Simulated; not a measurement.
`[OH][Hf]([SH])([SH])[SH]` + `O/C=N/[SiH3]` → `[OH][Hf]([OH])([SH])[SH]` + `[SiH3]/N=C\S`  (redistribution)

Computed with an electronic-structure code on PBE0-D4/def2-TZVP structures; ΔE is electronic, products minus reactants. CCSD(T)/CBS adds triple-zeta CCSD(T) − MP2 to the extrapolated MP2 energy (def2 sets, frozen cores). Double bonds are as drawn, so ΔE can hold a change between cis and trans. DFT in def2-TZVPP. B3LYP here is the variant with VWN-RPA as its local correlation; programs differ in this. HSE06 is defined as in plane-wave codes. def2 core potentials past Kr. For Hf outer-core shells are correlated without core-valence functions, which leaves a few kJ/mol of doubt a bond. Each species was taken in one conformer, which may not be the lowest.

| level | ΔE (kcal/mol) | difference from CCSD(T)/CBS |
| --- | --- | --- |
| LDA (SPW92) | -2.3 | 1.6 |
| PBE-D4 | -3.3 | 0.6 |
| BLYP-D4 | -6.1 | -2.2 |
| r2SCAN-D4 | -3.0 | 0.9 |
| B97M-V | -2.6 | 1.3 |
| PBE0-D4 | -1.8 | 2.1 |
| B3LYP-D4 | -4.5 | -0.6 |
| r2SCANh-D4 | -2.5 | 1.4 |
| r2SCAN0-D4 | -1.8 | 2.1 |
| HSE06-D4 | -1.7 | 2.2 |
| BHLYP-D4 | -2.9 | 1.0 |
| CAM-B3LYP-D4 | -4.2 | -0.3 |
| ωB97X-V | -2.8 | 1.1 |
| ωB97M-V | -2.7 | 1.2 |
| B2PLYP | -3.7 | 0.2 |
| PBE-QIDH | -1.3 | 2.6 |
| PBE | -3.0 | 0.9 |
| revPBE | -3.0 | 0.9 |
| BLYP | -5.3 | -1.4 |
| r2SCAN | -3.0 | 0.9 |
| B3LYP | -4.1 | -0.2 |
| r2SCANh | -2.5 | 1.4 |
| r2SCAN0 | -1.8 | 2.1 |
| BHLYP | -2.8 | 1.1 |
| LC-ωPBE | -2.8 | 1.1 |
| RPA@PBE/def2-TZVPP | -2.3 | 1.6 |
| HF/def2-SVP | 0.8 | 4.7 |
| MP2/def2-SVP | -2.9 | 1.0 |
| CCSD/def2-SVP | -3.0 | 0.9 |
| CCSD(T)/def2-SVP | -2.8 | 1.1 |
| HF/def2-TZVPP | -0.6 | 3.3 |
| MP2/def2-TZVPP | -2.8 | 1.1 |
| SCS-MP2/def2-TZVPP | -3.4 | 0.5 |
| CCSD/def2-TZVPP | -2.8 | 1.1 |
| CCSD(T)/def2-TZVPP | -2.7 | 1.2 |
| HF/def2-QZVPP | -0.8 | 3.1 |
| MP2/def2-QZVPP | -3.5 | 0.4 |
| SCS-MP2/def2-QZVPP | -4.1 | -0.2 |
| MP2/CBS(def2) | -4.0 | -0.1 |
| CCSD/CBS(def2) | -3.9 | 0.0 |
| CCSD(T)/CBS | -3.9 | 0 |

(1) What do rigid-rotor, harmonic-oscillator terms from PBE0-D4/def2-TZVP frequencies (298.15 K, 1 bar) make of the CCSD(T)/CBS value? (Best estimate.)

Largest T1 diagnostic among the species: 0.016.

Results:

(1) The program gave: ΔZPE = -1.3 kcal/mol, ΔH = -5.1 kcal/mol, ΔS = -3 J/(mol·K), ΔG = -4.9 kcal/mol.

In def2-TZVPP, CCSD(T) changes the Hartree–Fock value by −2.1 kcal/mol (the triples alone add +0.1 kcal/mol) and MP2 changes it by −2.2 kcal/mol. From r2SCAN to r2SCAN0 (25 % exact exchange), in def2-TZVPP and without D4, ΔE moves by +1.2 kcal/mol.

CCSD(T)/CBS has its own doubt, a few kJ/mol and more with outer-core shells, so smaller differences from it don't rank the levels.

Wall times of runs on species here (9 atoms): BLYP-D4/def2-TZVPP single point (4 runs), 2.1 to 5.5 s each; PBE0-D4/def2-TZVPP single point (4 runs), 2.9 to 9 s each; r2SCAN-D4/def2-TZVPP single point (4 runs), 5.5 to 12 s each; r2SCANh-D4/def2-TZVPP single point (4 runs), 5.5 to 13 s each; MP2/def2-QZVPP single point (4 runs), 19 to 34 s each; CCSD(T)/def2-TZVPP single point (4 runs), 68 s to 8.4 min each. They ran on 2 to 4 threads of various Arm Neoverse processors. The hosts were shared with other jobs. The program was a development build.
